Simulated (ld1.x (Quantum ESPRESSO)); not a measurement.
## Transferability test, TM potential for iron

* Element: iron (Fe)
* Generator: ld1.x (Quantum ESPRESSO) 7.5
* Type: norm-conserving Troullier–Martins (Kleinman–Bylander form)
* Functional: PBEsol
* Relativity: scalar-relativistic
* Frozen core: [Ne]
* Valence charge: 16
* Reference configuration: 3s2 3p6 3d6 4s1.75 4p0.25
* Partial waves: 3s (bound): rc 1.10 bohr; 3d (bound): rc 0.85 bohr; 3p (bound): rc 1.25 bohr
* Local potential: the p channel
* Core correction: Bessel-smoothed model core, default radius (core density twice the valence density)

Occupied shells without a wave of their own: 4p, 4s. They enter only through the test configuration that unscreens the potential, and ld1.x also counts them in the model core charge.

Energies are relative to the spin-unpolarised reference configuration 3s2 3p6 3d6 4s1.75 4p0.25; without spin polarisation the order of configurations can differ from experiment.

ld1.x takes every shell without a wave as core, so the model core holds the 4p, 4s electrons as well and exchange and correlation see them twice. This cancels in the reference configuration, but the file is broken for other ones, and its errors say nothing about a proper core correction.

```csv
valence configuration,charge,ΔE all-electron (eV),error AE − PS (meV)
3s2 3p6 3d6 4s2 4p0,0,-1.010,+46
3s2 3p6 3d6 4s1 4p0,+1,7.735,-379
3s2 3p6 3d6 4s0 4p0,+2,23.850,-1407
3s2 3p6 3d5 4s0 4p0,+3,58.038,-2083
3s2 3p6 3d6.5 4s1.5 4p0,0,-1.741,-52
3s2 3p6 3d5 4s2 4p0,+1,13.224,+41
3s1 3p6 3d6 4s2 4p0,+1,100.621,+24
```

Levels in the configuration 3s2 3p6 3d5 4s2 4p0:

```csv
level,all-electron (eV),pseudo (eV)
3s,-108.836,-108.847
3p,-74.798,-74.811
3d,-21.559,-21.560
4s,-14.080,-14.563
```

Run time: the calculation behind this took 1.4 s on one thread (processor not recorded).
